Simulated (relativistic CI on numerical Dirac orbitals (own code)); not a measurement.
**Cm²⁹⁺: computed level list**

These numbers are calculated, not measured: Dirac-Coulomb-Breit CI, separate exchange-only KLI orbitals for each configuration, model QED (radiative potential, 1s self-energy scaled to tabulated hydrogen-like ionisation energies), unscaled Slater integrals (own radial code, finite nucleus).

Configuration list (outside the closed core [Kr] 4d10): 4f¹⁴5s²5p⁵, 4f¹⁴5s5p⁶, 4f¹⁴5s²5p⁴5d, 4f¹⁴5s5p⁵5d, 4f¹⁴5s²5p⁴5f, 4f¹⁴5s²5p⁴5g, 4f¹⁴5s5p⁵5f, 4f¹³5s²5p⁶, 4f¹⁴5p⁶5d, 4f¹⁴5s²5p⁴6s, 4f¹⁴5s5p⁴5d², 4f¹⁴5s5p⁵5g, 4f¹⁴5s²5p³5d5f. Double excitations out of closed p, d and f shells are left out; levels of such configurations are missing from the list, as are those of other unlisted configurations, and high levels can miss mixing partners.

The lowest level is 4f¹⁴5s²5p⁵ ²P°3/2, with 100 % of that term; Hund's rules for 4f¹⁴5s²5p⁵ give ²P° with J = 3/2, in agreement.

| No. | Configuration | Term | J | E (cm⁻¹) | % | Lifetime (s) |
| --- | --- | --- | --- | --- | --- | --- |
| 1 | 4f¹⁴5s²5p⁵ | ²P° | 3/2 | 0 | 100 |  |
| 2 | 4f¹⁴5s²5p⁵ | ²P° | 1/2 | 719037 | 100 | 1.33e-07 |
| 3 | 5p⁴(3P)5d | ⁴D | 3/2 | 884582 | 35 | 3.28e-10 |
| 4 | 5p⁴(3P)5d | ⁴D | 5/2 | 898745 | 41 | 4.05e-10 |
| 5 | 5p⁴(3P)5d | ⁴P | 1/2 | 900096 | 47 | 3.56e-11 |
| 6 | 5p⁴(3P)5d | ²F | 7/2 | 912013 | 34 | 1.02e-02 |
| 7 | 5p⁴(1S)5d | ²D | 3/2 | 960577 | 64 | 1.27e-09 |
| 8 | 5p⁴(3P)5d | ²F | 7/2 | 1015845 | 49 | 4.32e-05 |
| 9 | 5p⁴(3P)5d | ⁴F | 9/2 | 1022648 | 68 | 6.43e-05 |
| 10 | 5p⁴(3P)5d | ²P | 1/2 | 1035585 | 52 | 1.12e-11 |
| 11 | 5p⁴(1S)5d | ²D | 5/2 | 1093741 | 53 | 3.09e-10 |
| 12 | 5p⁴(3P)5d | ²P | 3/2 | 1125555 | 37 | 1.76e-12 |
| 13 | 5p⁴(3P)5d | ²D | 5/2 | 1147413 | 52 | 1.27e-12 |
| 14 | 4f¹⁴5s5p⁶ | ²S | 1/2 | 1352789 | 83 | 1.35e-12 |
| 15 | 5p⁴(3P)5d | ⁴D | 1/2 | 1576399 | 80 | 8.20e-11 |
| 16 | 5p⁴(3P)5d | ⁴D | 3/2 | 1602285 | 34 | 2.87e-10 |
| 17 | 5p⁴(3P)5d | ⁴F | 5/2 | 1624073 | 48 | 2.08e-11 |
| 18 | 5p⁴(1D)5d | ²G | 7/2 | 1631316 | 59 | 2.40e-07 |
| 19 | 5p⁴(3P)5d | ⁴D | 7/2 | 1720199 | 44 | 1.45e-07 |
| 20 | 5p⁴(3P)5d | ²D | 5/2 | 1720452 | 53 | 4.20e-13 |
| 21 | 5p⁴(1D)5d | ²P | 3/2 | 1720518 | 50 | 4.75e-13 |
| 22 | 5p⁴(1D)5d | ²S | 1/2 | 1720593 | 40 | 3.29e-13 |
| 23 | 5p⁴(3P)5d | ²P | 3/2 | 1740650 | 49 | 6.85e-12 |
| 24 | 5p⁴(3P)5d | ²F | 5/2 | 1750227 | 47 | 2.01e-08 |
| 25 | 5p⁴(1D)5d | ²G | 9/2 | 1754129 | 68 | 2.36e-07 |
| 26 | 5p⁴(1D)5d | ²D | 5/2 | 1767412 | 53 | 3.02e-11 |
| 27 | 5p⁴(1D)5d | ²F | 7/2 | 1788667 | 75 | 2.10e-07 |
| 28 | 5p⁴(3P)5d | ²D | 3/2 | 1880134 | 67 | 9.91e-13 |
| 29 | 5p⁴(3P)5d | ²P | 1/2 | 1911916 | 70 | 6.62e-13 |
| 30 | 5p⁴(3P)5f | ⁴F° | 5/2 | 2168991 | 31 | 5.86e-12 |

Energies count from the lowest computed level; ° marks odd parity; lifetimes are radiative, by E1, M1, E2, M2, E3 decay to levels of this space only. Percentages are summed over parent terms; the parents shown are those of the largest component, closed shells are left out there.

The mean weight of the leading LS term, summed over parents, in these 30 levels is 56 %, and that of the leading jj configuration (from the same eigenvectors) 95 %, so jj coupling describes them better and the LS labels are nominal.

At this charge energies of transitions that change n are usually good to better than 1 %, and those within a shell (Δn = 0) to a few per cent.

LS names give the leading component of a level, which can be under half, so a name can repeat, a term be missing and a line seem to break the LS rules.

Time and hardware: the calculation behind this took 0.83 s of wall time on one thread of Intel Xeon 6975P-C (Granite Rapids). The host was shared with other jobs.
